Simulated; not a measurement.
The numbers below are computed, except where a source is named.
The table gives one normalised radial function P(r) = r R(r) (large component) of Lr in [Rn] 5f14 7s2 7p1 (r in bohr). Code: a radial shooting solver on a logarithmic mesh with Libxc functionals. Model: Dirac Kohn-Sham, relativistic LDA (MacDonald-Vosko exchange, VWN5 correlation), spin-unpolarised, spherical densities, finite nucleus; open shells fill j = l - 1/2 first; Fermi nuclear charge, rms radius 5.95 fm.

r,P
0.0005732,0.0225
0.0009413,0.0299
0.001533,0.0380
0.002518,0.0456
0.004102,0.0485
0.006736,0.0397
0.01097,0.0110
0.01788,-0.0368
0.02936,-0.0706
0.04782,-0.0218
0.07853,0.0884
0.1279,0.0257
0.2101,-0.1346
0.3422,0.1005
0.5575,0.0844
0.9156,-0.2943
1.492,0.0729
2.449,0.5941
3.99,0.4879
6.552,0.1378
10.67,0.0106

Which n and l does it have? It may be an empty orbital.

Answer. n = 7, l = 0: the number of nodes gives n - l - 1 = 6, the rise at small r points to l (this Dirac orbital starts outside the nucleus as r^gamma with gamma = sqrt((l + 1)^2 - (Z/c)^2) = 0.66; the j = 1/2 orbital of l + 1 starts with the same power, but with a smaller coefficient, and then steepens), and the extent must fit the shell. The curve is that of 7s1/2. 7s1/2: eigenvalue -6.249 eV, 6 radial nodes at r = 0.0124, 0.0527, 0.136, 0.295, 0.613, 1.41 bohr, <r> = 3.35 bohr, 90 % of the charge inside 4.93 bohr.

The calculation behind this took 0.26 s of wall time on one thread (processor not recorded).
